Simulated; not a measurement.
Reaction (ligand exchange at the Sn–C bond): `N=C[CH2][SnH3]` + ethanol → `CC[O][SnH3]` + `CC=N`

Isolated molecules relaxed with PBE0-D4/def2-TZVP; ΔE leaves out vibrations. CCSD(T)/CBS adds triple-zeta CCSD(T) − MP2 to the extrapolated MP2 energy (def2 sets, frozen cores). def2 core potentials past Kr. For Sn outer-core shells are correlated without core-valence functions, which leaves a few kJ/mol of doubt a bond. Each species was taken in one conformer, which may not be the lowest.

```json
{"species": "`N=C[CH2][SnH3]`", "HF/def2-QZVPP energy (Eh)": "-347.62538"}
{"species": "`CCO`", "HF/def2-QZVPP energy (Eh)": "-154.15646"}
{"species": "`CC[O][SnH3]`", "HF/def2-QZVPP energy (Eh)": "-368.66084"}
{"species": "`CC=N`", "HF/def2-QZVPP energy (Eh)": "-133.13634"}
```

Q: Work out ΔE.

A: ΔE = (-368.66084) + (-133.13634) − (-347.62538) − (-154.15646) = -0.01534 Eh = -40.3 kJ/mol. CCSD(T)/CBS gives -27.9 kJ/mol.

Largest T1 diagnostic among the species: 0.013.

In def2-TZVPP, CCSD(T) changes the Hartree–Fock value by +13.5 kJ/mol (the triples alone add +0.8 kJ/mol) and MP2 changes it by +16.9 kJ/mol.

Wall times of runs on species here (8 to 12 atoms): PBE0-D4/def2-TZVPP single point (4 runs), 1.1 to 4.1 s each; CCSD(T)/def2-TZVPP single point (4 runs), 12 s to 4.6 min each. They ran on 2 to 4 threads of Arm Neoverse V1 (where recorded). Some hosts were shared, so the times are rough. The program was a development build.
